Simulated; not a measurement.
In(OEt2)F3 (C4H10F3InO), relaxed as a singlet with RKS PBE-D4/def2-SVP, starting from the GFN2-xTB geometry. Force threshold 0.02 eV/Å.

In the def2 sets In takes a core potential; there is no spin–orbit coupling.

Start:

```xyz
19

In   -1.3176   -1.0381   -1.6855
O    -0.1401   -0.2754    0.1668
C     1.1254    0.2881   -0.1716
C     1.8225   -0.6176   -1.1673
C    -0.9874    0.5947    0.9209
C    -0.4643    0.8295    2.3317
H     1.7188    0.3654    0.7490
H     0.9813    1.2889   -0.5990
H     1.8220   -1.6441   -0.7999
H     1.3033   -0.5846   -2.1283
H     2.8489   -0.2915   -1.3165
H    -1.1132    1.5444    0.3863
H    -1.9523    0.0840    0.9667
H     0.4078    1.4787    2.3375
H    -1.2443    1.3010    2.9223
H    -0.2060   -0.1198    2.7957
F    -1.1633    0.7988   -2.4076
F    -2.9336   -1.4577   -0.6495
F    -0.5080   -2.5447   -2.6518
```

```tsv
step	energy (eV)	largest force component (eV/Å)	SCF passes
1	-19658.4289	0.736	22
2	-19658.5321	0.450	21
3	-19658.5546	0.166	21
4	-19658.5628	0.128	20
5	-19658.5720	0.405	20
6	-19658.5854	0.406	21
7	-19658.5992	0.409	20
8	-19658.6096	0.274	20
9	-19658.6107	0.158	20
10	-19658.6175	0.030	21
11	-19658.6181	0.018	22
12	-19658.6185	0.021	22
13	-19658.6192	0.024	21
14	-19658.6197	0.046	21
15	-19658.6200	0.041	22
16	-19658.6202	0.027	22
17	-19658.6203	0.011	23
```

Force components are those of the run's own axes.

End:

Cartesian coordinates in Å:
```
In -1.4826 -0.8986 -1.7057
O -0.2016 -0.1429 0.0101
C 1.0372 0.4633 -0.4665
C 1.9472 -0.6365 -0.9756
C -0.9720 0.6505 0.9621
C -0.4294 0.5061 2.3712
H 1.4963 1.0100 0.3828
H 0.7705 1.1913 -1.2636
H 2.2688 -1.3004 -0.1492
H 1.4387 -1.2655 -1.7367
H 2.8477 -0.1904 -1.4419
H -0.9822 1.7078 0.6169
H -2.0020 0.2484 0.8803
H 0.6027 0.8986 2.4708
H -1.0705 1.0771 3.0727
H -0.4344 -0.5562 2.6854
F -1.2680 0.7878 -2.7252
F -3.1073 -1.1068 -0.5907
F -0.4592 -2.4436 -2.3972
```

By distances, no bond broke or formed. The bond that changes most is In1–O2, from 2.32 to 2.27 Å (atoms count from 1).

The force fell under the threshold at step 11, but the optimiser went on and released 0.002 eV more. No frequencies were taken in this run, so the end may be a saddle point.

It took 35 s on 2 threads of AMD EPYC 7R13 on a shared host and a share (18 GiB) of an NVIDIA H100 80GB HBM3, peak host memory 0.85 GiB.
